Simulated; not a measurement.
Cost and result up the ladder for Ca tetraazaporphyrin (C₁₆H₈CaN₈) (33 atoms). Charge 0, multiplicity 1. Geometry: PBE-D4/def2-SVP.

```xyz
33

C    -0.365   -0.007   -4.196
C     0.790    0.721   -4.074
C     1.222    0.600   -2.677
N     2.240    1.307   -2.166
C     2.512    1.406   -0.857
C     3.459    2.385   -0.312
C     3.358    2.315    1.054
C     2.349    1.293    1.353
N     1.889    1.065    2.591
C     0.812    0.318    2.874
C     0.180    0.300    4.198
C    -0.975   -0.428    4.075
C    -1.057   -0.862    2.676
N    -2.135   -1.473    2.165
C    -2.346   -1.669    0.856
C    -3.640   -2.098    0.313
C    -3.539   -2.029   -1.053
C    -2.183   -1.556   -1.354
N    -1.784   -1.231   -2.592
C    -0.647   -0.579   -2.875
N     0.361   -0.236   -2.005
N    -1.481   -1.406   -0.181
N     0.065   -0.440    2.002
N     1.907    0.731    0.178
H    -1.018   -0.127   -5.068
H     1.302    1.337   -4.822
H     4.066    3.058   -0.927
H     3.864    2.919    1.816
H     0.573    0.833    5.071
H    -1.748   -0.630    4.825
H    -4.506   -2.361    0.930
H    -4.304   -2.221   -1.813
Ca    0.779   -1.233   -0.005
```

The program on 4 threads of AMD EPYC 7R13 on a shared host and a share (37 GiB) of an NVIDIA H100 80GB HBM3. Times are rough, and most runs start from the orbitals of an earlier one. CAM-B3LYP-D4/def2-TZVP serves as the yardstick here, not as an exact answer. Differences are given only for rows in sets of like size (and for xTB, whose basis is part of the method), since another set adds its own error. Binding counts from free atoms at the same level (C triplet, N quartet, H doublet, Ca singlet; other spins of the atoms weren't run), without zero-point energy or a counterpoise term.

Correlated methods freeze 29 core orbitals; core or outer-core shells of Ca are correlated, in sets that lack core-valence functions. The rows differ in basis, and correlated rows in double-zeta sets carry the largest basis error. Single mean-field runs in def2-TZVP are fitted with def2-universal-jkfit.

Run but left out: HF/STO-3G (restricted singlet, unstable in another Hartree–Fock run and untested here).

Correlated methods converge slowly with the basis, most of all in double-zeta sets.

```tsv
level	functions	binding energy per atom (eV)	difference from CAM-B3LYP-D4/def2-TZVP (eV)	remarks
B97M-V/def2-TZVP	828	5.39	0.01	–
r2SCAN-D4/def2-TZVP (with forces)	828	5.42	0.04	–
PBE-D4/def2-TZVP (with forces)	828	5.70	0.33	–
PBE0-D4/def2-TZVP	828	5.49	0.11	–
MP2/def2-SVP	400	5.30	–	restricted SCF unstable
PBE-D4/def2-SVP	400	5.82	–	–
PBE0-D4/def2-SVP	400	5.60	–	–
CAM-B3LYP-D4/def2-TZVP	828	5.38	0.00	–
```

Task: Estimate how long each takes.

Result: PBE-D4/def2-SVP 2.6 s; PBE0-D4/def2-SVP 2.8 s; PBE0-D4/def2-TZVP 3.3 s; PBE-D4/def2-TZVP (with forces) 4.1 s; CAM-B3LYP-D4/def2-TZVP 4.7 s; r2SCAN-D4/def2-TZVP (with forces) 4.9 s; B97M-V/def2-TZVP 6 s; MP2/def2-SVP 7 s. On shared hardware such times vary by a factor of up to 3.
